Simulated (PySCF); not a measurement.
PySCF input (TPSSh/def2-TZVPD):

```python
from pyscf import gto, scf, dft

mol = gto.M(
    atom='''
    O     0.72648472   -0.37165007    0.01184410
    O    -0.57788575    0.41299156   -0.01217155
    H    -1.18879170   -0.33073200    0.00261956
    ''',
    basis='def2-tzvpd',
    charge=-1,
    spin=0,
    verbose=4,
)

mf = dft.RKS(mol, xc='tpssh').density_fit(auxbasis='def2-universal-jkfit')
mf.grids.level = 3
mf.conv_tol = 1e-9
mf.max_cycle = 100
mf.max_memory = 1500
mf.kernel()
if not mf.converged:
    mf = mf.newton()
    mf.kernel(mf.make_rdm1())
mf.analyze()
```

Output:

```
PySCF version 2.14.0

[INPUT] verbose = 4
[INPUT] num. atoms = 3
[INPUT] num. electrons = 18
[INPUT] charge = -1
[INPUT] spin (= nelec alpha-beta = 2S) = 0
[INPUT] symmetry False subgroup None
[INPUT] Mole.unit = angstrom
[INPUT] Symbol           X                Y                Z      unit          X                Y                Z       unit  Magmom
[INPUT]  1 O      0.726484720000  -0.371650070000   0.011844100000 AA    1.372857154481  -0.702316846475   0.022382105192 Bohr   0.0
[INPUT]  2 O     -0.577885750000   0.412991560000  -0.012171550000 AA   -1.092045798789   0.780440940157  -0.023000896011 Bohr   0.0
[INPUT]  3 H     -1.188791700000  -0.330732000000   0.002619560000 AA   -2.246490732156  -0.624992900630   0.004950250967 Bohr   0.0

nuclear repulsion = 28.8542341808958
number of shells = 33
number of NR pGTOs = 121
number of NR cGTOs = 89
basis = def2-tzvpd
ecp = {}

******** <class 'pyscf.df.df_jk.DFRKS'> ********
method = DFRKS
initial guess = minao
damping factor = 0
level_shift factor = 0
DIIS = <class 'pyscf.scf.diis.CDIIS'>
diis_start_cycle = 1
diis_space = 8
diis_damp = 0
SCF conv_tol = 1e-09
SCF conv_tol_grad = None
SCF max_cycles = 100
direct_scf = False
XC library pyscf.dft.libxc version 7.1.2
    S. Lehtola, C. Steigemann, M. J. T. Oliveira, and M. A. L. Marques,  SoftwareX 7, 1–5 (2018)
XC functionals = tpssh
    V. N. Staroverov, G. E. Scuseria, J. Tao, and J. P. Perdew,  J. Chem. Phys. 119, 12129 (2003)
radial grids:
    Treutler-Ahlrichs [JCP 102, 346 (1995); DOI:10.1063/1.469408] (M4) radial grids

becke partition: Becke, JCP 88, 2547 (1988); DOI:10.1063/1.454033
pruning grids: <function nwchem_prune>
grids dens level: 3
symmetrized grids: False
atomic radii adjust function: <function treutler_atomic_radii_adjust>
small_rho_cutoff = 0
Set gradient conv threshold to 3.16228e-05
Initial guess from minao.
tot grids = 37976
******** <class 'pyscf.df.df.DF'> ********
auxbasis = def2-universal-jkfit
init E= -150.8944313762
  HOMO = -0.309733551888092  LUMO = -0.132389632115945  gap/eV = 4.82577
cycle= 1 E= -150.844623888298  delta_E= 0.0498  |g|= 0.821  |ddm|= 1.22
  HOMO = 0.223041890673936  LUMO = 0.255226257952299  gap/eV = 0.87578
cycle= 2 E= -146.481269326083  delta_E= 4.36  |g|= 2.83  |ddm|=  171
  HOMO = -0.00813381997203066  LUMO = 0.152680417220354  gap/eV = 4.37598
cycle= 3 E= -150.869256384594  delta_E= -4.39  |g|= 0.804  |ddm|=  171
  HOMO = -0.00953011168301119  LUMO = 0.151307948854219  gap/eV = 4.37663
cycle= 4 E= -150.980164843022  delta_E= -0.111  |g|= 0.287  |ddm|= 0.322
  HOMO = 0.0696350771315407  LUMO = 0.173297835129785  gap/eV = 2.82081
cycle= 5 E= -151.000868426546  delta_E= -0.0207  |g|= 0.14  |ddm|= 0.351
  HOMO = 0.0806124172513798  LUMO = 0.172950615117218  gap/eV = 2.51265
cycle= 6 E= -151.004444473048  delta_E= -0.00358  |g|= 0.0233  |ddm|= 0.115
  HOMO = 0.0762730688525623  LUMO = 0.172342348897433  gap/eV = 2.61418
cycle= 7 E= -151.004561362083  delta_E= -0.000117  |g|= 0.00188  |ddm|= 0.0266
  HOMO = 0.0760560004229878  LUMO = 0.172242968648627  gap/eV = 2.61738
cycle= 8 E= -151.004562027967  delta_E= -6.66e-07  |g|= 0.000347  |ddm|= 0.00187
  HOMO = 0.0760195231857755  LUMO = 0.172220517205539  gap/eV = 2.61776
cycle= 9 E= -151.004562050155  delta_E= -2.22e-08  |g|= 4.9e-05  |ddm|= 0.000228
  HOMO = 0.0760217304697645  LUMO = 0.172221663571777  gap/eV = 2.61773
cycle= 10 E= -151.004562050641  delta_E= -4.86e-10  |g|= 1.34e-05  |ddm|= 5.16e-05
  HOMO = 0.0760159098331897  LUMO = 0.17222024629136  gap/eV = 2.61785
Extra cycle  E= -151.004562050525  delta_E= 1.17e-10  |g|= 2.82e-05  |ddm|= 3.84e-05
converged SCF energy = -151.004562050525
**** SCF Summaries ****
Total Energy =                        -151.004562050524783
Nuclear Repulsion Energy =              28.854234180895755
One-electron Energy =                 -270.603556954882436
Two-electron Energy =                   90.744760723461894
Two-electron Coulomb Energy =          108.395355619441517
DFT Exchange-Correlation Energy =      -17.650594895979630
HOMO-LUMO gap [eV] =                     2.617853336161228
**** MO energy ****
MO #1   energy= -18.8299403784179  occ= 2
MO #2   energy= -18.7554998626831  occ= 2
MO #3   energy= -0.74903380936037  occ= 2
MO #4   energy= -0.512622373215173 occ= 2
MO #5   energy= -0.19729288534014  occ= 2
MO #6   energy= -0.106885424392989 occ= 2
MO #7   energy= -0.0732987005914335 occ= 2
MO #8   energy= 0.0527360045568985 occ= 2
MO #9   energy= 0.0760159098331897 occ= 2
MO #10  energy= 0.17222024629136   occ= 0
MO #11  energy= 0.200005477438486  occ= 0
MO #12  energy= 0.235946403621727  occ= 0
MO #13  energy= 0.245731683127477  occ= 0
MO #14  energy= 0.271938549004773  occ= 0
MO #15  energy= 0.280936135134854  occ= 0
MO #16  energy= 0.281231447409111  occ= 0
MO #17  energy= 0.287091962532813  occ= 0
MO #18  energy= 0.370535839544152  occ= 0
MO #19  energy= 0.383540616550025  occ= 0
MO #20  energy= 0.430700834665271  occ= 0
MO #21  energy= 0.451136147626728  occ= 0
MO #22  energy= 0.460829823810084  occ= 0
MO #23  energy= 0.612578721922532  occ= 0
MO #24  energy= 0.619438954277921  occ= 0
MO #25  energy= 0.635759351860728  occ= 0
MO #26  energy= 0.676915086780893  occ= 0
MO #27  energy= 0.679782696432565  occ= 0
MO #28  energy= 0.689936458187092  occ= 0
MO #29  energy= 0.71141474072051   occ= 0
MO #30  energy= 0.7229021086639    occ= 0
MO #31  energy= 0.733948637582691  occ= 0
MO #32  energy= 0.788430776312467  occ= 0
MO #33  energy= 0.859426131181706  occ= 0
MO #34  energy= 0.903135939105789  occ= 0
MO #35  energy= 0.920802442122379  occ= 0
MO #36  energy= 1.03188288340586   occ= 0
MO #37  energy= 1.06844010955898   occ= 0
MO #38  energy= 1.0803365857358    occ= 0
MO #39  energy= 1.12644277041679   occ= 0
MO #40  energy= 1.16733569627861   occ= 0
MO #41  energy= 1.41233566853883   occ= 0
MO #42  energy= 1.7327209722763    occ= 0
MO #43  energy= 1.75651241888822   occ= 0
MO #44  energy= 1.80982050965262   occ= 0
MO #45  energy= 1.96382693491146   occ= 0
MO #46  energy= 1.99861372114518   occ= 0
MO #47  energy= 2.0218421333781    occ= 0
MO #48  energy= 2.06634985358176   occ= 0
MO #49  energy= 2.12742204562127   occ= 0
MO #50  energy= 2.30123773644602   occ= 0
MO #51  energy= 2.38089781424506   occ= 0
MO #52  energy= 2.5545594666318    occ= 0
MO #53  energy= 2.62000984285867   occ= 0
MO #54  energy= 2.72635110725854   occ= 0
MO #55  energy= 2.91901969748521   occ= 0
MO #56  energy= 2.97571315721849   occ= 0
MO #57  energy= 2.99665570968706   occ= 0
MO #58  energy= 3.09961869383523   occ= 0
MO #59  energy= 3.18622556012576   occ= 0
MO #60  energy= 3.32786774232795   occ= 0
MO #61  energy= 3.41868099421033   occ= 0
MO #62  energy= 4.11167429799962   occ= 0
MO #63  energy= 4.26427521853576   occ= 0
MO #64  energy= 5.09903662267079   occ= 0
MO #65  energy= 5.16870473773422   occ= 0
MO #66  energy= 5.25956003998911   occ= 0
MO #67  energy= 5.27890825820554   occ= 0
MO #68  energy= 5.40727740215254   occ= 0
MO #69  energy= 5.5277039511516    occ= 0
MO #70  energy= 5.53338906466837   occ= 0
MO #71  energy= 5.63917142332163   occ= 0
MO #72  energy= 5.72586080923378   occ= 0
MO #73  energy= 5.73531449648279   occ= 0
MO #74  energy= 5.99360552676215   occ= 0
MO #75  energy= 6.04899139618794   occ= 0
MO #76  energy= 6.41226970258533   occ= 0
MO #77  energy= 6.55797800034351   occ= 0
MO #78  energy= 6.65832639109263   occ= 0
MO #79  energy= 6.68603832660371   occ= 0
MO #80  energy= 6.7289667245141    occ= 0
MO #81  energy= 6.73346498626403   occ= 0
MO #82  energy= 6.78045826776788   occ= 0
MO #83  energy= 7.03096345595884   occ= 0
MO #84  energy= 7.12622231572778   occ= 0
MO #85  energy= 7.18548620675838   occ= 0
MO #86  energy= 7.43282296549469   occ= 0
MO #87  energy= 8.15439280889405   occ= 0
MO #88  energy= 43.7107788880056   occ= 0
MO #89  energy= 44.3426057278435   occ= 0
 ** Mulliken pop on meta-lowdin orthogonal AOs  **
 ** Mulliken pop  **
pop of  0 O 1s            1.99997
pop of  0 O 2s            1.92848
pop of  0 O 3s            0.00861
pop of  0 O 4s            0.00130
pop of  0 O 5s            0.00064
pop of  0 O 6s            0.00030
pop of  0 O 2px           1.14969
pop of  0 O 2py           1.66231
pop of  0 O 2pz           1.95753
pop of  0 O 3px           0.01015
pop of  0 O 3py           0.01997
pop of  0 O 3pz           0.02744
pop of  0 O 4px           0.00093
pop of  0 O 4py           0.00225
pop of  0 O 4pz           0.00322
pop of  0 O 5px           0.00044
pop of  0 O 5py           0.00011
pop of  0 O 5pz           0.00006
pop of  0 O 3dxy          0.00096
pop of  0 O 3dyz          0.00025
pop of  0 O 3dz^2         0.00057
pop of  0 O 3dxz          0.00090
pop of  0 O 3dx2-y2       0.00075
pop of  0 O 4dxy          0.00023
pop of  0 O 4dyz          0.00058
pop of  0 O 4dz^2         0.00009
pop of  0 O 4dxz          0.00141
pop of  0 O 4dx2-y2       0.00075
pop of  0 O 5dxy          0.00057
pop of  0 O 5dyz          0.00102
pop of  0 O 5dz^2         0.00004
pop of  0 O 5dxz          0.00274
pop of  0 O 5dx2-y2       0.00146
pop of  0 O 4f-3          0.00008
pop of  0 O 4f-2          0.00003
pop of  0 O 4f-1          0.00002
pop of  0 O 4f+0          0.00003
pop of  0 O 4f+1          0.00005
pop of  0 O 4f+2          0.00001
pop of  0 O 4f+3          0.00007
pop of  1 O 1s            1.99997
pop of  1 O 2s            1.74103
pop of  1 O 3s            0.00812
pop of  1 O 4s            0.00226
pop of  1 O 5s            0.00108
pop of  1 O 6s            0.00030
pop of  1 O 2px           1.19407
pop of  1 O 2py           1.54033
pop of  1 O 2pz           1.97323
pop of  1 O 3px           0.00310
pop of  1 O 3py           0.00182
pop of  1 O 3pz           0.00776
pop of  1 O 4px           0.00018
pop of  1 O 4py           0.00046
pop of  1 O 4pz           0.00017
pop of  1 O 5px           0.00013
pop of  1 O 5py           0.00056
pop of  1 O 5pz           0.00027
pop of  1 O 3dxy          0.00492
pop of  1 O 3dyz          0.00166
pop of  1 O 3dz^2         0.00236
pop of  1 O 3dxz          0.00364
pop of  1 O 3dx2-y2       0.00301
pop of  1 O 4dxy          0.00124
pop of  1 O 4dyz          0.00079
pop of  1 O 4dz^2         0.00025
pop of  1 O 4dxz          0.00399
pop of  1 O 4dx2-y2       0.00220
pop of  1 O 5dxy          0.00144
pop of  1 O 5dyz          0.00117
pop of  1 O 5dz^2         0.00011
pop of  1 O 5dxz          0.00448
pop of  1 O 5dx2-y2       0.00236
pop of  1 O 4f-3          0.00014
pop of  1 O 4f-2          0.00002
pop of  1 O 4f-1          0.00023
pop of  1 O 4f+0          0.00011
pop of  1 O 4f+1          0.00011
pop of  1 O 4f+2          0.00000
pop of  1 O 4f+3          0.00019
pop of  2 H 1s            0.67424
pop of  2 H 2s            0.01112
pop of  2 H 3s            0.00576
pop of  2 H 2px           0.00202
pop of  2 H 2py           0.00214
pop of  2 H 2pz           0.00617
pop of  2 H 3px           0.00200
pop of  2 H 3py           0.00056
pop of  2 H 3pz           0.00075
 ** Mulliken atomic charges  **
charge of    0O =     -0.78597
charge of    1O =     -0.50926
charge of    2H =      0.29523

WARN: System has nonzero charge -1; the dipole moment is origin-dependent.
Location of origin: [0. 0. 0.]

Dipole moment(X, Y, Z, Debye): -2.81098, -0.07183, -0.01045
```
